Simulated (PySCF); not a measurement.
# Electric field gradients and quadrupole coupling constants

Au(NCMe)(SH), C₂H₄AuNS (singlet state).
Structure used (PBE0-D3(BJ)/def2-SVP), in Å, numbered top down from 1:
```xyz
9
C2H4AuNS angstrom
Au     0.0917    0.0456   -2.2342
N      0.1076    0.0414   -0.2090
C      0.1250    0.0498    0.9443
C      0.1453    0.0581    2.3911
H      1.0500    0.5714    2.7477
H      0.1447   -0.9731    2.7730
H     -0.7400    0.5847    2.7759
S      0.1483    0.0873   -4.5008
H     -1.0727   -0.4651   -4.6881
```

Field gradients from the PBE0/pcSseg-1 (def2-TZVP on Au) density (PySCF, non-relativistic but for the core potentials past Kr), principal values in atomic units, ordered |Vxx| ≤ |Vyy| ≤ |Vzz|:

| atom | Vxx | Vyy | Vzz |
| --- | --- | --- | --- |
| N2 | 0.2444 | 0.2497 | -0.4941 |
| S8 | 0.3399 | 1.8200 | -2.1599 |

Problem. Find the asymmetry η = (Vxx − Vyy)/Vzz and the couplings χ = eQV/h (234.96 MHz × Q in barn × V in au), with Q(14N) = 0.02044 b, Q(33S) = −0.0678 b.

Solution. 
```tsv
atom	environment	nucleus	η	χzz (MHz)	χxx (MHz)	χyy (MHz)
N2	nitrogen bonded to Au and C	14N	0.01	-2.373	1.174	1.199
S8	sulfur bonded to Au and H	33S	0.69	34.41	-5.42	-28.99
```

The gradient is axial or nearly so (η below 0.05) at N2. The tensor is traceless: Vxx + Vyy + Vzz = 0.

Problem. What is Vzz at S8 in SI units (1 au = 9.71736 × 10²¹ V/m²)?

Solution. -2.1599 au = -20.988 × 10²¹ V/m².

Problem. And the gradient at the other heavy atoms, for which no coupling is worked out here?

Solution. 
```tsv
atom	environment	Vzz (au)	η
C3	carbon bonded to C and N	-0.387	0.10
C4	carbon bonded to C and 3 H	0.225	0.00
```

Were the hydrogens deuterons (Q(2H) = 0.00286 b), χzz would run from 154 kHz (H9) to 192 kHz (H5, H7 and H6).

Geometry: PBE0-D3(BJ)/def2-SVP; no solvent, vibrations or thermal averaging. Atoms past krypton carry effective core potentials; spin–orbit coupling is left out. These gradients aren't converged with respect to the basis.

Cost: the PBE0/pcSseg-1 Au:def2-TZVP NMR shielding run behind this (9 atoms in its input) needed 12 s (wall time) on one thread (processor not recorded).
